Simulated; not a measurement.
Results of a calculation; reference values are marked as such.
No+, configuration [Rn] 5f14 7s1. Code: a radial shooting solver on a logarithmic mesh with Libxc functionals. Model: scalar-relativistic Kohn-Sham, PBEsol, spin-unpolarised, spherical densities, finite nucleus; Fermi nuclear charge, rms radius 5.9 fm (estimated from 0.836 A^(1/3) + 0.57 fm); hard spherical wall at 20 bohr.

Radial electron density D(r) = 4 pi r^2 rho(r):

r (bohr),D(r) (e/bohr)
0.001322,52.86
0.001552,62.48
0.001836,73.76
0.002154,85.51
0.002548,98.59
0.003015,112.0
0.003538,124.3
0.004185,136.0
0.004911,145.0
0.005809,151.1
0.006872,153.2
0.008065,151.1
0.00954,145.5
0.0112,138.7
0.01324,133.1
0.01567,132.8
0.01838,140.3
0.02175,156.8
0.02552,177.8
0.03019,197.8
0.03571,207.0
0.04191,201.1
0.04958,183.2
0.05818,167.3
0.06882,165.8
0.08141,182.5
0.09553,200.4
0.113,199.0
0.1337,171.3
0.1569,141.3
0.1856,132.8
0.2178,146.0
0.2576,152.2
0.3047,128.4
0.3576,90.04
0.423,61.98
0.4965,55.32
0.5873,55.59
0.6947,49.93
0.8152,39.42
0.9644,28.82
1.132,21.28
1.339,15.11
1.584,9.874
1.858,5.889
2.198,3.061
2.58,1.556
3.052,0.7926
3.61,0.4340
4.236,0.2395
5.011,0.1106
5.881,0.04255
6.957,0.01161
8.23,0.002188
9.657,0.0002996

D(r) has 5 maxima, at r = 0.00682, 0.0363, 0.103, 0.248, 0.564 bohr, and minima at 0.0146, 0.0640, 0.178, 0.500 bohr, inside which lie 1.81, 10.67, 30.23, 63.40 electrons.

Run time: the run behind this needed 0.21 s on one thread (processor not recorded).
